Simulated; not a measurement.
All-electron atom: Ts I in [Rn] 5f14 6d10 7s2 7p4.75 7d0.25 (fractional occupations, a model configuration).

Method: Dirac Kohn-Sham, PBE, spin-unpolarised, spherical densities, finite nucleus; open shells are shared between the two j in proportion to 2j + 1; Fermi nuclear charge, rms radius 6.13 fm (estimated from 0.836 A^(1/3) + 0.57 fm); computed with a radial shooting solver on a logarithmic mesh with Libxc functionals.

Energy parts (hartree):
| part | energy |
|---|---|
| total | -53526.5683 |
| kinetic | 80796.1816 |
| electron-nucleus | -152262.3431 |
| Hartree | 18710.6054 |
| exchange-correlation | -771.0122 |

Orbitals (lengths in bohr, moments of r in powers of bohr):
orbital     occ.  eigenvalue (hartree)      <r^2>      <r^4>
1s1/2          2             -7945.285  0.0001198  4.665e-08
2s1/2          2             -1651.587   0.001683  5.387e-06
2p1/2          2             -1618.221   0.001050  2.684e-06
2p3/2          4             -1102.761   0.002197  9.592e-06
3s1/2          2             -447.5638    0.01127  0.0001971
3p1/2          2             -429.4266   0.009707  0.0001551
3p3/2          4             -303.8073    0.01569  0.0003868
3d3/2          4             -273.6368    0.01142  0.0002301
3d5/2          6             -253.5075    0.01291  0.0002867
4s1/2          2             -131.1117    0.05069   0.003684
4p1/2          2             -121.8005    0.04864   0.003475
4p3/2          4             -85.47270    0.07235   0.007554
4d3/2          4             -70.63918    0.06809   0.007029
4d5/2          6             -65.08837    0.07464   0.008393
4f5/2          6             -45.69634    0.06289   0.006616
4f7/2          8             -44.03954    0.06572   0.007181
5s1/2          2             -35.87401     0.1930    0.05160
5p1/2          2             -31.54674     0.1977    0.05491
5p3/2          4             -20.80618     0.2887     0.1167
5d3/2          4             -14.41324     0.3190     0.1475
5d5/2          6             -12.94684     0.3492     0.1768
6s1/2          2              -7.51583     0.7576     0.7945
6p1/2          2              -5.83742     0.8401     0.9933
5f5/2          6              -5.29304     0.4436     0.3147
5f7/2          8              -4.95697     0.4644     0.3455
6p3/2          4              -3.32667      1.305      2.423
6d3/2          4              -1.30878      1.939      5.810
6d5/2          6              -1.07914      2.208      7.636
7s1/2          2              -0.93417      3.959      23.00
7p1/2    1.58333              -0.51182      5.440      46.03
7p3/2    3.16667              -0.22032      10.82      192.1
7d3/2        0.1              -0.01023      403.0     251400
7d5/2       0.15              -0.01002      423.6     270500

The highest occupied level is 7d5/2 at -0.273 eV. The density falls to 0.001 e/bohr^3 at r = 4.82 bohr. The electron density at the nucleus is 5.551e+07 e/bohr^3. Summed over all electrons, <r^2> = 198.1 bohr^2, which gives a Langevin (diamagnetic) susceptibility term of -157 x 10^-6 cm^3/mol.

Cost: the calculation behind this needed 0.81 s on one thread (processor not recorded).
